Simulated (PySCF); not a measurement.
CH₇AlO₂S (SMILES S.[CH3][Al]([OH])[OH]), singlet, geometry from GFN2-xTB (such geometries of metal compounds can be far from the true shape), atoms displaced at random by about 0.08 Å a coordinate; PySCF with DF-PBE0/6-31G, gradient.

Input for PySCF:
```python
from pyscf import gto, scf, dft

mol = gto.M(
    atom='''
Al    0.541418    0.665910    0.175430
C     1.630341   -0.197026   -1.443609
H     2.099900   -1.165816   -1.155089
H     2.670331    0.266015   -1.336217
H     1.339410   -0.153254   -2.296803
O     0.844879   -0.055424    1.718745
H     0.983511   -0.318383    2.603731
O    -0.456451    1.900688   -0.263836
H    -0.697990    2.590562   -0.313647
S    -1.484613   -1.209116   -0.160420
H    -0.969604   -1.972496    0.525042
H    -2.043208   -0.493165    0.808146
''',
    basis='6-31g',
    charge=0,
    spin=0,
    verbose=3,
)

mf = dft.RKS(mol)
mf.xc = 'pbe0'
mf = mf.density_fit(auxbasis='def2-universal-jkfit')
mf.kernel()
g = mf.nuc_grad_method()
g.auxbasis_response = False
grad = g.kernel()
```

It wrote (shortened):

```
converged SCF energy = -832.702450340971
--------------- DFRKS gradients ---------------
         x                y                z
0 Al    -0.0325428539     0.0665429134     0.0334062212
1 C    -0.1221611821    -0.0025392428    -0.2615976318
2 H     0.0289843624     0.0075154777     0.0030570560
3 H     0.0207103437    -0.0142199010     0.0128971212
4 H     0.0797698730    -0.0117841159     0.2117057161
5 O     0.0085794330    -0.0171219203     0.0303740798
6 H    -0.0041539027     0.0015830732    -0.0189237557
7 O    -0.1739871030     0.4909164092    -0.0472652851
8 H     0.1893350757    -0.5221266486     0.0411426138
9 S     0.0767421754    -0.1194833953     0.1274939375
10 H    -0.0856486826     0.1301173469    -0.1146881124
11 H     0.0138883406    -0.0093933919    -0.0165045536
----------------------------------------------
```
